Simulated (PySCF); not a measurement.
One of the candidates below gave these computed data.

All candidates are C5H6F2O.

* 13C NMR: chemical shifts (computed TMS as zero) by class: 150.9 (1 C), 140.1 (1 C), 123.1 (1 C), 119.0 (1 C), 117.4 (1 C) ppm [GIAO PBE0/pcSseg-1]
* Dipole: 2.19 D [CAM-B3LYP/def2-SVPD]
* Rotational structure: rotational constants A, B, C: 5.842, 0.898, 0.815 GHz [PBE0-D3(BJ)/def2-SVP]
* Couplings: largest of the computed one-bond spin–spin couplings (means over like bonds): 19F–13C -323.5 (×2), 13C–1H +220.3, 13C–1H +199.2, 13C–1H +172.1, 13C–1H +165.6, 13C–1H +162.1, 13C–1H +159.1, 13C–13C +85.9 Hz [B3LYP/pcJ-1, spin–dipole term left out for some pairs]
* 1H NMR: chemical shifts (computed TMS as zero) by class: 6.56 (1 H), 6.23 (1 H), 5.98 (1 H), 5.75 (1 H), 5.42 (1 H), 5.30 (1 H) ppm [GIAO PBE0/pcSseg-1]
* UV, first state: lowest singlet excitation: 5.73 eV (216 nm, f = 0.727) [TDDFT CAM-B3LYP/def2-SVPD]
* NMR, other nuclei: isotropic shieldings of nuclei other than C and H, by class: 153 (1 O), 276 (2 F) ppm [GIAO PBE0/pcSseg-1]
* Polarisability: 73.8 au [CAM-B3LYP/def2-SVPD]

Gas-phase values; electronic properties from PySCF, density fitting. Levels stand in brackets. The structure is a single PBE0-D3(BJ)/def2-SVP conformer in the gas phase; no vibrational or solvent corrections. NMR classes are plain means over equivalent atoms (diastereotopic ones count apart unless rotation or inversion swaps them), as if these changed places fast.

Task: Which candidate is it?
A. `C=C/C=C/OC(F)F`
B. `FC(F)/C=C\[C@@H]1CO1`
C. `C=C/C=C\OC(F)F`
D. `C=C=CCOC(F)F`

Result: A. It is `C=C/C=C/OC(F)F`. Numbering: `[CH2:1]=[CH:2]/[CH:3]=[CH:4]/[O:5][CH:6]([F:7])[F:8]`. Its formula, C5H6F2O, gives 2 degrees of unsaturation: 0 rings and 2 π bonds in the structure found. 5 carbons fall into 5 classes; from least to most shielded: vinylic carbon bearing oxygen [C4] (150.9 ppm), alkene CH carbon [C2] (140.1 ppm), terminal =CH2 carbon [C1] (123.1 ppm), CHF2 carbon [C6] (119.0 ppm), alkene CH carbon [C3] (117.4 ppm). Hydrogen classes from least to most shielded: 1 H on a vinylic carbon bearing oxygen, C4 (6.56 ppm), 1 H on an alkene CH carbon, C2 (6.23 ppm), 1 H on a CHF2 carbon, C6 (5.98 ppm), 1 H on an alkene CH carbon, C3 (5.75 ppm), 1 H on a terminal =CH2 carbon, C1 (5.42 ppm), 1 H on a terminal =CH2 carbon, C1 (5.30 ppm). The other shieldings belong to: 153 ppm, ether oxygen [O5]; 276 ppm, fluorine of a CF2 group [F7/F8]. The couplings run between: -323.5 Hz, fluorine of a CF2 group [F7] and CHF2 carbon [C6] (with 1 like pair); +220.3 Hz, CHF2 carbon [C6] and its hydrogen; +199.2 Hz, vinylic carbon bearing oxygen [C4] and its hydrogen; +172.1 Hz, terminal =CH2 carbon [C1] and its hydrogen; +165.6 Hz, terminal =CH2 carbon [C1] and its hydrogen; +162.1 Hz, alkene CH carbon [C3] and its hydrogen; +159.1 Hz, alkene CH carbon [C2] and its hydrogen; +85.9 Hz, alkene CH carbon [C3] and vinylic carbon bearing oxygen [C4]. The optimised geometry has point group C1 and is an asymmetric top.

The others, at the same levels:
- `C=C/C=C\OC(F)F` fails: its computed 13C shifts are 141.8 (1 C), 137.2 (1 C), 123.9 (1 C), 121.1 (1 C), 118.5 (1 C) ppm, 1H shifts are 7.02 (1 H), 5.97 (1 H), 5.90 (1 H), 5.39 (1 H), 5.39 (1 H), 5.36 (1 H) ppm and rotational constant A is 5.493 GHz (against 5.842 GHz).
- `C=C=CCOC(F)F` fails: its computed 13C shifts are 224.5 (1 C), 119.7 (1 C), 90.7 (1 C), 80.6 (1 C), 65.8 (1 C) ppm, 1H shifts are 6.02 (1 H), 5.37 (1 H), 5.10 (2 H), 4.32 (2 H) ppm and rotational constant A is 4.009 GHz (against 5.842 GHz).
- `FC(F)/C=C\[C@@H]1CO1` fails: its computed 13C shifts are 141.9 (1 C), 136.8 (1 C), 113.5 (1 C), 51.0 (1 C), 49.5 (1 C) ppm, 1H shifts are 7.10 (1 H), 6.04 (1 H), 5.85 (1 H), 3.03 (1 H), 2.78 (1 H), 2.51 (1 H) ppm and rotational constant A is 3.888 GHz (against 5.842 GHz).

Each candidate is one conformer, not necessarily the lowest. Dipoles, sizes and rotational constants follow the conformer. The torsions of the flexible species, by atom-mapped SMILES:
- `[CH2:1]=[CH:2]/[CH:3]=[CH:4]/[O:5][CH:6]([F:7])[F:8]`: C1–C2–C3–C4 -179°, C3–C4–O5–C6 -16°, C4–O5–C6–F7 -167°
- `[CH2:1]=[CH:2]/[CH:3]=[CH:4]\[O:5][CH:6]([F:7])[F:8]`: C1–C2–C3–C4 179°, C3–C4–O5–C6 165°, C4–O5–C6–F7 166°
- `[CH2:1]=[C:2]=[CH:3][CH2:4][O:5][CH:6]([F:7])[F:8]`: C2–C3–C4–O5 -124°, C3–C4–O5–C6 70°, C4–O5–C6–F7 70°
- `[F:1][CH:2]([F:3])/[CH:4]=[CH:5]\[C@@H:6]1[CH2:7][O:8]1`: F1–C2–C4–C5 157°, C4–C5–C6–C7 61°

One-bond C–F couplings are unscaled; at this level they come out some 30 % too large in size.

Wall-clock times with 14 atoms in the input: PBE0/pcSseg-1 NMR shielding (4 runs), 15 to 21 s each; B3LYP/pcJ-1 indirect spin-spin coupling, 70 s; PBE0-D3(BJ)/def2-SVP geometry optimisation (4 runs), 73 to 86 s each; TDDFT CAM-B3LYP/def2-SVPD, 83 s. They ran on one thread (processor not recorded). The times give a sense of scale, and aren't a controlled comparison.
